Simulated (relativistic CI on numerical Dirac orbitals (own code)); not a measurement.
# Hs6+ (6d2) in a crystal field

Calculated by Dirac-Coulomb-Breit CI, KLI orbitals optimised for each configuration, model QED (radiative potential, 1s self-energy scaled to tabulated hydrogen-like ionisation energies), valence Slater integrals scaled by 0.9, one configuration in a parametric crystal field (own radial code). With so little scaling, terms lie 10 to 35 % too far apart, which can change the order of excited levels.

Field parameters in Wybourne normalisation: Oh B⁴₀ = 21Dq, B⁴₄ = √(5/14) B⁴₀; Td as Oh with Dq negative (B⁴₀ = 21Dq, B⁴₄ = √(5/14) B⁴₀). The field is a parameter set, without covalency.

S and J are read from ⟨S²⟩ = S(S + 1) and ⟨J²⟩ = J(J + 1) of each level; they are not fictitious spins.

Oh, 10Dq = 29950 cm⁻¹, the lowest 16 levels:

```
E (cm⁻¹)  Degeneracy  Irrep     S     J
     0.0           2      E  0.92  2.32
    1178           3     T2  0.89  2.38
   14186           1     A1  0.83  2.70
   15482           3     T1  0.99  3.14
   21929           3     T2  0.46  3.26
   23864           2      E  0.33  2.94
   37243           1     A2  1.00  3.00
   39036           1     A1  0.80  3.18
   39983           3     T2  0.90  2.76
   41926           3     T1  0.94  3.22
   43142           2      E  0.93  3.42
   47938           3     T1  0.89  2.39
   47968           3     T2  0.55  3.07
   49312           1     A1  0.56  2.67
   58497           2      E  0.93  3.01
   61319           3     T1  0.38  3.92
```

Oh, 10Dq = 20550 cm⁻¹, the lowest 16 levels:

```tsv
E (cm⁻¹)	Degeneracy	Irrep	S	J
0.0	2	E	0.92	2.21
1341	3	T2	0.88	2.27
15306	1	A1	0.83	2.38
16601	3	T1	0.99	3.11
21726	3	T2	0.65	3.22
24865	2	E	0.40	2.83
29859	1	A2	1.00	3.00
33712	3	T2	0.81	2.67
35018	1	A1	0.95	3.13
35043	3	T1	0.92	3.28
36609	2	E	0.90	3.53
40424	3	T2	0.54	3.24
40571	3	T1	0.90	2.33
46621	1	A1	0.32	3.27
52019	2	E	0.87	3.14
54314	3	T1	0.40	3.94
```

Td, 10Dq = -18500 cm⁻¹, the lowest 16 levels:

```
E (cm⁻¹)  Degeneracy  Irrep     S     J
     0.0           3     T2  0.95  2.39
    5982           2      E  0.67  2.31
   19211           1     A1  0.66  2.07
   23878           1     A2  1.00  3.00
   24792           3     T2  0.97  3.19
   26281           3     T1  0.99  3.05
   30471           2      E  0.60  2.71
   34152           3     T2  0.69  2.21
   34471           3     T1  0.85  2.77
   37057           3     T2  0.81  3.55
   37546           1     A1  0.52  3.02
   38050           2      E  0.88  3.44
   42131           3     T1  0.56  3.17
   55464           2      E  0.96  2.91
   56963           3     T2  0.64  3.42
   57284           1     A1  0.93  3.81
```

The free-ion ground term has S = 1. Every field shown keeps that spin.

Levels of this model without a field, named by their leading LS term: ³F2 0, ³P0 16588, ³F3 18292, ³P2 27031, ³F4 28013, ³P1 29567, ¹G4 44941, ³P2 49290 cm⁻¹.
